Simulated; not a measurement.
Np I, configuration [Rn] 5f3 6d2 7s2 (not the ground configuration). All-electron calculation, scalar-relativistic Kohn-Sham, PBE, spin-unpolarised, spherical densities, point nucleus. Program: a radial shooting solver on a logarithmic mesh with Libxc functionals.

X-ray form factor f0, the Fourier transform of the density (f0(0) = 93):

| sin(theta)/lambda (1/angstrom) | f0 (electrons) |
|---|---|
| 0.05 | 91.221 |
| 0.1 | 87.082 |
| 0.15 | 82.347 |
| 0.2 | 77.732 |
| 0.25 | 73.362 |
| 0.3 | 69.273 |
| 0.4 | 62.056 |
| 0.5 | 56.010 |
| 0.6 | 50.832 |
| 0.8 | 42.356 |
| 1 | 35.875 |
| 1.25 | 29.660 |
| 1.5 | 24.727 |
| 2 | 17.906 |

The calculation behind this needed 0.22 s on one thread (processor not recorded).
